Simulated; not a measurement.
Reactions of CH6BClOSi, SMILES `OB(Cl)C[SiH3]`.

Program: an electronic-structure code. Geometries: PBE0-D4/def2-TZVP. ΔE: electronic, gas phase. CCSD(T)/CBS adds triple-zeta CCSD(T) − MP2 to the extrapolated MP2 energy (def2 sets, frozen cores). This one scheme is used for every species. DFT in def2-TZVPP. Elements past krypton have def2 core potentials. For I, Se, Ti outer-core shells are correlated without core-valence functions, which leaves a few kJ/mol of doubt a bond. Scalar relativity is left out up to krypton. One conformer a species, not always the lowest.

```json
{"reaction": "`OB(Cl)C[SiH3]` + `CC(C)N` → `CC(C)[SiH3]` + `NCB(O)Cl`", "PBE-D4 (kJ/mol)": "54", "MP2/CBS(def2) (kJ/mol)": "60", "CCSD(T)/CBS(def2) (kJ/mol)": "58"}
{"reaction": "`OB(Cl)C[SiH3]` + `C=C[SiH2]I` → `C=C[SiH2]B(O)Cl` + `[SiH3]CI`", "PBE-D4 (kJ/mol)": "172", "MP2/CBS(def2) (kJ/mol)": "191", "CCSD(T)/CBS(def2) (kJ/mol)": "179"}
{"reaction": "`OB(Cl)C[SiH3]` + `[F][Zn-]1[O]C(C(F)(F)F)=CC(C(F)(F)F)=[O+]1` → `O[B-]1(Cl)OC(C(F)(F)F)=CC(C(F)(F)F)=[O+]1` + `[F][Zn][CH2][SiH3]`", "PBE-D4 (kJ/mol)": "13", "MP2/CBS(def2) (kJ/mol)": "28", "CCSD(T)/CBS(def2) (kJ/mol)": "39"}
{"reaction": "`OB(Cl)C[SiH3]` → `C[SiH2]B(O)Cl`", "PBE-D4 (kJ/mol)": "33", "MP2/CBS(def2) (kJ/mol)": "48", "CCSD(T)/CBS(def2) (kJ/mol)": "42"}
{"reaction": "`OB(Cl)C[SiH3]` + H₂S → `OB(S)Cl` + `C[SiH3]`", "PBE-D4 (kJ/mol)": "-47", "MP2/CBS(def2) (kJ/mol)": "-44", "CCSD(T)/CBS(def2) (kJ/mol)": "-41"}
{"reaction": "`OB(Cl)C[SiH3]` + `[AlH3]` → `[AlH2][CH2][SiH3]` + `OBCl`", "PBE-D4 (kJ/mol)": "3", "MP2/CBS(def2) (kJ/mol)": "3", "CCSD(T)/CBS(def2) (kJ/mol)": "3"}
{"reaction": "`OB(Cl)C[SiH3]` + H₂O → `OB(O)Cl` + `C[SiH3]`", "PBE-D4 (kJ/mol)": "-100", "MP2/CBS(def2) (kJ/mol)": "-97", "CCSD(T)/CBS(def2) (kJ/mol)": "-100"}
{"reaction": "`OB(Cl)C[SiH3]` + `SC=[Se]` → `OB(S)Cl` + `[SiH3]CC=[Se]`", "PBE-D4 (kJ/mol)": "-22", "MP2/CBS(def2) (kJ/mol)": "-30", "CCSD(T)/CBS(def2) (kJ/mol)": "-31"}
{"reaction": "`OB(Cl)C[SiH3]` + `[OH][Ti]([OH])([F])[Cl]` → `FB(Cl)C[SiH3]` + `[OH][Ti]([OH])([OH])[Cl]`", "PBE-D4 (kJ/mol)": "46", "MP2/CBS(def2) (kJ/mol)": "38", "CCSD(T)/CBS(def2) (kJ/mol)": "38"}
{"reaction": "`OB(Cl)C[SiH3]` + H–F → `OB(Cl)CF` + SiH₄", "PBE-D4 (kJ/mol)": "121", "MP2/CBS(def2) (kJ/mol)": "149", "CCSD(T)/CBS(def2) (kJ/mol)": "134"}
```

Largest T1 diagnostic: 0.024, for `[OH][Ti]([OH])([OH])[Cl]`.

Wall times of runs on species here (2 to 18 atoms): PBE-D4/def2-TZVPP single point (27 runs), 0.2 to 8.5 s each on 2 to 11 threads, plus one NVIDIA H100 GPU for 2 of the runs; PBE0-D4/def2-TZVPP single point (27 runs), 0.15 to 10 s each on 2 to 11 threads, plus one NVIDIA H100 GPU for 2 of the runs; PBE0-D4/def2-TZVP vibrational analysis (21 runs), 0.8 s to 4 min each on 2 to 11 threads, plus one NVIDIA H100 GPU for one of the runs; CCSD(T)/def2-TZVPP single point (25 runs), 0.25 s to 6.2 min each on 2 to 10 threads, plus one NVIDIA H100 GPU for one of the runs. They ran on various AMD EPYC, Arm Neoverse and Intel Xeon processors (where recorded). Some hosts were shared with other jobs. The program was a development build.
